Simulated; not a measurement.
`C[O][InH][O]C` + H₂ → `C[O][InH2]` + CH₃OH  (hydrogenolysis of the In–O bond)

Program: an electronic-structure code. Geometries: PBE0-D4/def2-TZVP. ΔE: electronic, gas phase. CCSD(T)/CBS is the MP2 limit (def2-TZVPP, def2-QZVPP) plus CCSD(T) − MP2 in def2-TZVPP, frozen cores. This one scheme is used for every species. Functionals use def2-TZVPP. def2 core potentials past Kr. For In outer-core shells are correlated without core-valence functions, which leaves a few kJ/mol of doubt a bond. Each species was taken in one conformer, which may not be the lowest.

`C[O][InH][O]C`:

```xyz
12

C     1.994   -0.657    1.277
O     2.078    0.446    0.407
In    0.547    1.045   -0.671
O    -0.971   -0.147   -0.227
C    -2.251   -0.046   -0.785
H     2.628   -1.475    0.912
H     0.976   -1.047    1.392
H     2.360   -0.368    2.270
H     0.512    2.336   -1.763
H    -2.504   -0.966   -1.328
H    -2.368    0.791   -1.490
H    -3.000    0.089    0.006
```

H₂:

Cartesian coordinates in Å:
```
H 0.095 0.007 0.361
H -0.095 -0.007 -0.361
```

`C[O][InH2]`:

Cartesian coordinates in Å:
```
C -0.817 0.996 0.017
O -0.606 -0.296 -0.472
In 1.018 -1.374 -0.084
H -0.950 1.702 -0.813
H 0.009 1.375 0.640
H -1.729 1.030 0.628
H 2.125 -0.533 0.918
H 0.951 -2.900 -0.834
```

CH₃OH:

Cartesian coordinates in Å:
```
C -0.035 -0.066 -0.348
O 0.588 0.398 0.827
H 0.644 0.143 -1.175
H -0.984 0.447 -0.549
H -0.220 -1.148 -0.324
H 0.006 0.226 1.569
```

CCSD(T)/CBS gives +11.4 kJ/mol.

(1) Another level gave -0.2 kJ/mol. Which?
A. ωB97M-V/def2-TZVPP
B. MP2/def2-TZVPP
C. HF/def2-TZVPP
D. PBE0/def2-TZVPP

Largest T1 diagnostic among the species: 0.017.

## Answers

(1) A. ωB97M-V -0.2, MP2/def2-TZVPP 13.3, HF/def2-TZVPP -17.5, PBE0 -8.8 kJ/mol.

Leaving LDA and LC-ωPBE aside and taking each functional with its dispersion term where it has one, the values, not all of them listed here, spread over 17.2 kJ/mol, from HSE06-D4 to BLYP-D4. LDA lies −3.8 kJ/mol from PBE without D4. In def2-TZVPP, CCSD(T) changes the Hartree–Fock value by +22.6 kJ/mol (the triples alone add +6.3 kJ/mol) and MP2 changes it by +30.9 kJ/mol.

CCSD(T)/CBS has its own doubt, a few kJ/mol and more with outer-core shells, so smaller differences from it don't rank the levels.

Wall-clock times of runs on species here (2 to 12 atoms): BLYP-D4/def2-TZVPP single point (4 runs), 0.1 to 2.8 s each on 2 to 4 threads; LC-wPBE/def2-TZVPP single point (2 runs), 1.3 to 3.2 s each on 4 threads; wB97M-V/def2-TZVPP single point (4 runs), 0.15 to 15 s each on 2 to 4 threads; PBE0-D4/def2-TZVP relaxation (4 runs), 0.15 s to 2.6 min each on 2 to 4 threads; CCSD(T)/def2-TZVPP single point (4 runs), 0.1 s to 6.9 min each on 2 to 4 threads; CCSD(T)/def2-QZVPP single point (2 runs), 0.15 to 87 s each on 2 threads. They ran on Arm Neoverse V1 or Arm Neoverse V2 (where recorded). Some hosts were shared, and the program was a development build.
